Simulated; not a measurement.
Results of a calculation; reference values are marked as such.
Kinetic energies: the exact non-interacting value of the Kohn-Sham orbitals and orbital-free approximations, in hartree. Species: P [Ne] 3s2 3p3; Cr [Ar] 3d5 4s1; F5+ [He] 2s2. Code: a radial shooting solver on a logarithmic mesh with Libxc functionals. Model: non-relativistic Kohn-Sham, r2SCAN, spin-polarised, spherical densities, point nucleus; meta-GGA in the generalised Kohn-Sham scheme. Every spin shell is full or empty, so the densities are truly spherical. Functionals are evaluated on that one density, not self-consistently.

functional            P       Cr      F5+
exact           340.798  1043.58  87.9139
Thomas-Fermi     315.80   973.86   78.531
von Weizsacker   211.14   557.82   78.270
TF + vW          526.94   1531.7   156.80
TF + vW/9        339.26   1035.8   87.227
TF + vW/5        358.03   1085.4   94.184
LC94             341.58   1043.6   87.254
APBEK            342.02   1044.7   87.276
revAPBEK         343.29   1047.7   87.953
Perdew 92        339.30   1036.0   87.244
Thakkar          340.92   1039.9   87.414
Pearson          335.46   1029.6   83.659
LKT              448.03   1313.9   132.22
PG1              427.87   1259.5   125.91
DePristo-Kress   341.15   1043.0   86.111
Ernzerhof        341.48   1040.7   88.954

Timing: 3 timed runs behind this needed 0.16 to 0.24 s of wall time each, on one thread (processor not recorded).
